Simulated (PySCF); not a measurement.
The multiplicity was assumed; other spin states weren't computed.

B3LYP has the VWN-RPA correlation part, as in Gaussian. 

## H12N4OV (charge +2) (charge 2, multiplicity 2)

Level of theory: PySCF 2.14.0 with B3LYP-D3(BJ)/def2-TZVP // r2SCAN-D4/def2-SVP.

The highest occupied spin orbital is -16.04 eV. The charge on the central atom (Mulliken) is 1.06 e and the charge on the central atom (meta-Löwdin) is 1.21 e. The spin population on the central atom (Mulliken) is 1.22 and the total energy is -33884.78 eV. The cost is around 8 core-minutes (rough).

Bonded distances (Å): V1–O2 1.536, V1–N3 2.149, V1–N7 2.149, V1–N11 2.149, V1–N15 2.149, N3–H4 1.029, N3–H5 1.029, N3–H6 1.028, N7–H8 1.029, N7–H9 1.028, N7–H10 1.030, N11–H12 1.029, N11–H13 1.028, N11–H14 1.029, N15–H16 1.029, N15–H17 1.028, N15–H18 1.030. Bond angles (°): O2–V1–N3 101.3, O2–V1–N7 102.6, O2–V1–N11 101.3, O2–V1–N15 102.6, N3–V1–N7 87.3, N3–V1–N11 157.3, N3–V1–N15 87.7, N7–V1–N11 87.7, N7–V1–N15 154.7, N11–V1–N15 87.3, V1–N3–H4 109.2, V1–N3–H5 118.3, V1–N3–H6 114.4, H4–N3–H5 105.2, H4–N3–H6 103.6, H5–N3–H6 104.8, V1–N7–H8 117.7, V1–N7–H9 115.9, V1–N7–H10 108.4, H8–N7–H9 104.5, H8–N7–H10 105.2, H9–N7–H10 103.8, V1–N11–H12 118.3, V1–N11–H13 114.4, V1–N11–H14 109.2, H12–N11–H13 104.8, H12–N11–H14 105.2, H13–N11–H14 103.6, V1–N15–H16 117.7, V1–N15–H17 115.9, V1–N15–H18 108.3, H16–N15–H17 104.5, H16–N15–H18 105.2, H17–N15–H18 103.8.
Charge +2, spin multiplicity 2.
